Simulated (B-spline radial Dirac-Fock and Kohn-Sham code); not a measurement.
Electron momentum distribution of No⁹⁵⁺: Compton profiles

System: No⁹⁵⁺, [He] 2s2 2p3.

Model: the impulse approximation on Dirac-Fock orbitals of the configuration average with a finite nucleus. Program: an atomic code on a B-spline grid. pz is in atomic units of momentum; subshell profiles are per electron, for a selection of subshells; open shells are spread over both j values by their weights.

```tsv
pz	J total	J 1s1/2	J 2s1/2	J 2p1/2	J 2p3/2
0	0.09276	0.00622	0.0220	0.0104	0.0130
1.6	0.09252	0.00622	0.0219	0.0104	0.0130
1.8	0.09246	0.00622	0.0218	0.0104	0.0130
2	0.09239	0.00622	0.0218	0.0104	0.0130
2.5	0.09218	0.00621	0.0217	0.0104	0.0130
3	0.09193	0.00621	0.0216	0.0104	0.0130
4	0.09129	0.00620	0.0213	0.0104	0.0130
5	0.09047	0.00619	0.0209	0.0104	0.0130
7	0.08834	0.00616	0.0199	0.0104	0.0129
10	0.08403	0.00610	0.0179	0.0103	0.0128
15	0.07456	0.00595	0.0140	0.0101	0.0123
20	0.06360	0.00575	0.0100	0.00959	0.0113
30	0.04277	0.00523	0.00410	0.00783	0.00814
40	0.02786	0.00462	0.00145	0.00569	0.00501
60	0.01336	0.00337	0.000541	0.00248	0.00153
100	0.004759	0.00159	0.000411	0.000459	0.000150
```

J(0) = 0.09276. The 2s1/2 subshell gives the largest part, 47 %.

Mean momentum ⟨p⟩ by subshell (a.u.): 1s1/2 139, 2s1/2 50.4, 2p1/2 64.4, 2p3/2 48.3.

Values without a named source are computed, but for edge energies of neutral atoms, which are taken from tables.
